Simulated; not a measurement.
Several settings on one geometry of Au(NCMe)(SH) (C2H4AuNS) (that of the charge 0 singlet, PBE-D4/def2-SVP). The program on 4 threads of INTEL XEON PLATINUM 8581C on a shared host; times are rough.

```xyz
9

Au    0.097    0.049   -2.239
N     0.119    0.048   -0.228
C     0.128    0.050    0.942
C     0.145    0.057    2.392
H     1.055    0.574    2.759
H     0.144   -0.980    2.784
H    -0.746    0.587    2.785
S     0.146    0.086   -4.512
H    -1.089   -0.472   -4.684
```

Totals from different functionals, basis sets or treatments of relativity can't be compared as stabilities.

In the def2 sets Au takes a core potential; there is no spin–orbit coupling.

The spins typed aren't always the lowest for that charge.

Question: Give the basis size and estimate the energy, ⟨S²⟩, dipole and time of these runs.

```json
{"run": "1", "method": "UKS ωPBEh/def2-SVPD", "charge": "0", "state": "triplet", "further keys": "scf: {omitted_lower_state_checks: [starts]}; forces asked"}
{"run": "2", "method": "RKS PBE-D3(BJ)/def2-mTZVPP", "charge": "0", "state": "singlet", "further keys": "–"}
{"run": "3", "method": "UKS PBE-D3(BJ)/def2-TZVP", "charge": "0", "state": "triplet", "further keys": "scf: {lower_state_search: light}; forces asked"}
```

Answer: 
```tsv
run	functions	energy (Eh)	⟨S²⟩	dipole (D)	wall time
1	154	-666.6885	2.01	0.78	15 s
2	145	-667.1015	–	–	0.95 s
3	194	-666.9735	2.00	1.52	11 s
```

Hardware used for the timed runs behind this: 4 threads of Intel Xeon Platinum 8581C. The machines were shared with other jobs. The program was a development build.
